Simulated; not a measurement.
Problem. Charge is removed step by step from the 6p3/2 level of Pa, starting from [Hg] 5f2 6p(1/2: 2, 3/2: 4) 6d1 7s2. All-electron calculation, Dirac Kohn-Sham, PBE, spin-unpolarised, spherical densities, finite nucleus; open shells fill j = l - 1/2 first; Fermi nuclear charge, rms radius 5.6995 fm. Program: a radial shooting solver on a logarithmic mesh with Libxc functionals. At the starting occupation the eigenvalue is -20.154 eV. Estimate the energy to remove one whole electron from this level, the eigenvalue at the end, and how far E(n) bends from a straight line.

Solution. Delta-SCF 24.362 eV; final eigenvalue -28.824 eV; the deviation from the straight line is -1.087 eV at 0.5 electron removed, the largest on the grid computed. Slater's transition state (half an electron removed) gives 24.300 eV. Integrating minus the eigenvalue over the occupation (Janak's theorem) gives 24.362 eV. The mean slope of the eigenvalue, de/dn, is 8.67 eV per electron.

Timing: 11 timed runs behind this took 0.27 to 0.3 s of wall time each (median 0.29 s), on one thread of Arm Neoverse N1. The hosts were shared with other jobs.
